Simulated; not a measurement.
Basis sets compared for `C=CCCCCCCCCC[S][Ag]`. The state is a singlet with charge 0. Geometry PBE-D4/def2-SVP. The program on 6 threads of Arm Neoverse N1 on a shared host; times are rough, and most runs start from earlier orbitals.

```xyz
34

C     2.982   -0.407   -4.983
C     2.751   -1.119   -3.865
C     1.421   -1.702   -3.471
C     0.783   -1.051   -2.226
C     1.585   -1.224   -0.930
C     0.959   -0.547    0.297
C    -0.381   -1.142    0.748
C    -0.952   -0.521    2.030
C    -1.376    0.947    1.897
C    -1.971    1.526    3.185
C    -2.424    2.978    3.042
S    -3.018    3.782    4.584
Ag   -4.750    2.366    5.263
H     3.978    0.006   -5.212
H     2.181   -0.212   -5.717
H     3.590   -1.287   -3.165
H     0.718   -1.617   -4.326
H     1.546   -2.792   -3.272
H     0.633    0.034   -2.423
H    -0.232   -1.484   -2.094
H     1.721   -2.311   -0.726
H     2.608   -0.814   -1.074
H     0.839    0.538    0.083
H     1.675   -0.608    1.147
H    -1.134   -1.042   -0.065
H    -0.249   -2.236    0.903
H    -0.204   -0.613    2.849
H    -1.832   -1.116    2.361
H    -2.116    1.040    1.070
H    -0.504    1.567    1.592
H    -1.235    1.456    4.015
H    -2.846    0.912    3.506
H    -1.562    3.614    2.737
H    -3.185    3.079    2.241
```

In the def2 sets Ag takes a core potential; there is no spin–orbit coupling. The restricted singlet is unstable towards broken spin symmetry in Hartree–Fock (as tested in another run); at PBE-D4/def2-SVP, PBE-D4/def2-TZVP, PBE0-D4/def2-SVP, PBE0-D4/def2-TZVP this wasn't settled.

Binding counts from free atoms (C triplet, S triplet, Ag doublet, H doublet) in the same basis, without a counterpoise term.

| level | functions | energy (Eh) | HOMO (eV) | LUMO (eV) | binding per atom (eV) | wall time |
| --- | --- | --- | --- | --- | --- | --- |
| PBE-D4/def2-SVP | 308 | -975.7884 | -4.75 | -3.28 | 4.25 | 8.5 s |
| PBE0-D4/def2-SVP | 308 | -975.8846 | -5.77 | -2.52 | 4.20 | 19 s |

Q: Estimate the rows for PBE-D4/def2-TZVP (with forces), PBE0-D4/def2-TZVP.

A: 
| level | functions | energy (Eh) | HOMO (eV) | LUMO (eV) | binding per atom (eV) | wall time |
| --- | --- | --- | --- | --- | --- | --- |
| PBE-D4/def2-TZVP (with forces) | 544 | -976.4231 | -4.84 | -3.36 | 4.20 | 24 s |
| PBE0-D4/def2-TZVP | 544 | -976.5056 | -5.84 | -2.58 | 4.15 | 47 s |
